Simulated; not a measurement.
```yaml
crystal:
  periodic: [false, false, false]
  atoms:
    - {symbol: C, position_ang: [2.526003, 0.024344, 0.545864]}
    - {symbol: C, position_ang: [1.950895, 1.435794, 0.702059]}
    - {symbol: C, position_ang: [0.424659, 1.461507, 0.521474]}
    - {symbol: C, position_ang: [-0.173665, 0.105625, 0.877017]}
    - {symbol: C, position_ang: [-1.688500, 0.109484, 1.064838]}
    - {symbol: C, position_ang: [-2.468015, 0.179554, -0.238853]}
    - {symbol: C, position_ang: [-2.063114, -0.965835, -1.152578]}
    - {symbol: C, position_ang: [-0.569621, -0.914176, -1.424794]}
    - {symbol: C, position_ang: [0.281045, -0.941317, -0.156588]}
    - {symbol: C, position_ang: [1.766433, -0.751845, -0.517106]}
    - {symbol: H, position_ang: [3.588823, 0.079026, 0.294787]}
    - {symbol: H, position_ang: [2.468893, -0.513265, 1.498244]}
    - {symbol: H, position_ang: [2.215969, 1.827646, 1.688696]}
    - {symbol: H, position_ang: [2.418513, 2.104211, -0.027376]}
    - {symbol: H, position_ang: [0.172735, 1.715588, -0.513251]}
    - {symbol: H, position_ang: [-0.017353, 2.247988, 1.140430]}
    - {symbol: H, position_ang: [0.256154, -0.180003, 1.845253]}
    - {symbol: H, position_ang: [-1.968263, 0.935484, 1.727386]}
    - {symbol: H, position_ang: [-1.976668, -0.813184, 1.584536]}
    - {symbol: H, position_ang: [-2.274282, 1.133261, -0.744529]}
    - {symbol: H, position_ang: [-3.542242, 0.150372, -0.033223]}
    - {symbol: H, position_ang: [-2.620160, -0.927387, -2.093589]}
    - {symbol: H, position_ang: [-2.320954, -1.919337, -0.674027]}
    - {symbol: H, position_ang: [-0.347242, 0.006076, -1.980460]}
    - {symbol: H, position_ang: [-0.262945, -1.739395, -2.076593]}
    - {symbol: H, position_ang: [0.152556, -1.928380, 0.307094]}
    - {symbol: H, position_ang: [1.834921, -0.199454, -1.462698]}
    - {symbol: H, position_ang: [2.235437, -1.722378, -0.701996]}
basis:
  gaussian: {orbitals: "6-31++G**"}
magnetization: {spin_polarized: true, initial_magnetization: 1}
hamiltonian: {xc: {name: wB97X}}
```

```sh
$ dft run in.yaml --threads 4 --pin off --events-out ev --progress --plain --max-ram 66560MiB --backend cuda --devices 0, --max-vram 37GiB
```

(1) How does the program answer? (An estimate is asked.)

Answers

(1) The program gave: The program refused the input.
```
Error: a molecule whose nuclei and cores have a total charge of 78 cannot have a net charge of 0 together with 1 unpaired electrons
```
